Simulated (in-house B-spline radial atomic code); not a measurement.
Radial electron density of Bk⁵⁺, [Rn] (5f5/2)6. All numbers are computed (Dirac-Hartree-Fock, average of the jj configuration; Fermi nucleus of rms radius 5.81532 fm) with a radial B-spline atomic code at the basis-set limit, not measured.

Columns: r (bohr), 4πr²n(r) (electrons per bohr), bar.

```
0.000256    4.782 #
0.000318    6.568 ##
0.000396    8.972 ##
0.000491    12.09 ###
0.000611    16.24 ####
0.000759     21.6 #####
0.000943    28.47 #######
 0.00117     37.1 #########
 0.00146    48.09 ###########
 0.00181       61 ##############
 0.00225    76.27 ##################
 0.00279    93.18 ######################
 0.00347    111.3 ##########################
 0.00431    128.6 ##############################
 0.00536    143.3 #################################
 0.00666    152.8 ###################################
 0.00827    155.2 ####################################
  0.0103    150.4 ###################################
  0.0128    141.6 #################################
  0.0159    135.2 ###############################
  0.0197    138.5 ################################
  0.0245    154.7 ####################################
  0.0304      177 #########################################
  0.0378    190.2 ############################################
   0.047    182.1 ##########################################
  0.0584    161.6 #####################################
  0.0726    155.4 ####################################
  0.0902    174.1 ########################################
   0.112      187 ###########################################
   0.139    161.7 #####################################
   0.173    124.1 #############################
   0.215    123.7 #############################
   0.267    138.6 ################################
   0.332    115.3 ###########################
   0.412    70.45 ################
   0.512    49.04 ###########
   0.637    45.32 ##########
   0.791    35.93 ########
   0.983    23.77 ######
    1.22    15.93 ####
    1.52    9.969 ##
    1.89    4.686 #
    2.34    1.463 
    2.91   0.2596 
    3.62   0.0235 
    4.49 0.0009722 
    5.59 1.352e-05
```

On this grid the curve has 4 maxima, near 0.00827, 0.0378, 0.112, 0.267 bohr.

The 5f5/2 radial function P(r) = rR(r), positive near the nucleus, with its small component Q(r) (sign convention: Q ≈ (P' + κP/r)/2c):

```
r (bohr)          P           Q
  0.0159   0.001149    0.001474
  0.0245   0.004873    0.004177
  0.0378    0.01921     0.01062
  0.0584    0.06689     0.02298
  0.0902     0.1911     0.03891
   0.139     0.4059     0.04545
   0.215      0.548     0.02701
   0.332      0.249   -0.006806
   0.512    -0.5154    -0.02416
   0.791      -1.05    -0.01629
    1.22     -0.862   -0.004631
    1.89    -0.3686  -0.0001952
    2.91   -0.07422   0.0001737
    4.49  -0.004488   1.951e-05
```

The run behind this took 1.4 s on one thread (processor not recorded).
